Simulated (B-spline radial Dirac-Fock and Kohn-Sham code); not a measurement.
**Magnetic form factor of the 6d shell of Fm⁺**

System: the Fm⁺ ion, [Rn] 5f11 6d1 7s1 (an excited configuration).

Model: relativistic Hartree-Fock (Dirac-Fock) wave functions, averaged over the configuration. Program: a radial B-spline solver. ⟨j_K⟩ is the integral of the 6d radial density with the spherical Bessel function j_K(4πsr), s = sin θ/λ.

```tsv
s (Å⁻¹)	⟨j0⟩	⟨j2⟩	⟨j4⟩
0	1.0000	0.0000	0.0000
0.05	0.8480	0.0585	0.0017
0.1	0.5215	0.1640	0.0184
0.15	0.2301	0.2178	0.0540
0.2	0.0580	0.2038	0.0890
0.25	-0.0154	0.1554	0.1075
0.3	-0.0333	0.1026	0.1081
0.35	-0.0272	0.0592	0.0967
0.4	-0.0140	0.0287	0.0796
0.45	-0.0016	0.0097	0.0614
0.5	0.0074	-0.0005	0.0446
0.6	0.0144	-0.0053	0.0193
0.7	0.0121	-0.0013	0.0053
0.8	0.0069	0.0035	-0.0005
0.9	0.0022	0.0063	-0.0015
1	-0.0006	0.0070	-0.0002
1.1	-0.0016	0.0061	0.0016
1.2	-0.0014	0.0045	0.0031
1.4	0.0004	0.0013	0.0042
1.6	0.0019	-0.0003	0.0034
```

Radial moments of the shell: ⟨r²⟩ = 9.009, ⟨r⁴⟩ = 146.9, ⟨r⁶⟩ = 3931 in powers of bohr.

Values without a named source are computed, but for edge energies of neutral atoms, which are taken from tables.
